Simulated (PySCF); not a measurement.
Isomers of C4H11BO2 and their computed core-level spectra.

Method used: delta-SCF UKS SCAN, pcX-2 on the ionised atom, pcseg-1 elsewhere, spin-free X2C in PySCF 2.14.0. Geometries: PBE0-D3(BJ)/def2-SVP; isolated species, one conformer each.

Line lists (1s up to Mg, 2p3/2 beyond; areas count atoms within a level, one atom standing for each set equivalent by bonding):
1. B 1s: 196.88 eV; C 1s: 290.06 (area 1), 290.26 (area 3) eV; O 1s: 538.97 eV
2. B 1s: 196.79 eV; C 1s: 290.46 (area 2), 292.07 (area 1), 292.48 (area 1) eV; O 1s: 538.04 (area 1), 538.52 (area 1) eV
3. B 1s: 196.78 eV; C 1s: 290.08 (area 1), 290.44 (area 2), 291.88 (area 1) eV; O 1s: 537.91 (area 1), 538.86 (area 1) eV
4. B 1s: 196.49 eV; C 1s: 289.92 (area 1), 290.24 (area 1), 292.41 (area 2) eV; O 1s: 538.33 eV

Structures:
A. `CCB(OC)OC`
B. `CB(O)OC(C)C`
C. `CC(C)(C)B(O)O`
D. `COBOC(C)C`

Q: Match each list to its structure.

A: 
- 1 = C: no other candidate has these counts of sites. B 1s: 196.88 three-coordinate boron; C 1s: 290.06 sp3 carbon bound to boron, 290.26 methyl carbon (×3); O 1s: 538.97 boron-bound oxygen (×2).
- 2 = D: another candidate has the same counts of sites, so positions decide. B 1s: 196.79 three-coordinate boron; C 1s: 290.46 methyl carbon (×2), 292.07 sp3 carbon bound to oxygen, 292.48 methoxy carbon; O 1s: 538.04 boron-bound oxygen, 538.52 boron-bound oxygen.
- 3 = B: another candidate has the same counts of sites, so positions decide. B 1s: 196.78 three-coordinate boron; C 1s: 290.08 sp3 carbon bound to boron, 290.44 methyl carbon (×2), 291.88 sp3 carbon bound to oxygen; O 1s: 537.91 boron-bound oxygen, 538.86 boron-bound oxygen.
- 4 = A: no other candidate has these counts of sites. B 1s: 196.49 three-coordinate boron; C 1s: 289.92 sp3 carbon bound to boron, 290.24 methyl carbon, 292.41 methoxy carbon (×2); O 1s: 538.33 boron-bound oxygen (×2).

Timing: 4 timed runs behind this (inputs of 18 atoms) took 60 s to 2.1 min of wall time each, on one thread of various Arm Neoverse processors (where recorded). Some hosts were shared with other jobs.
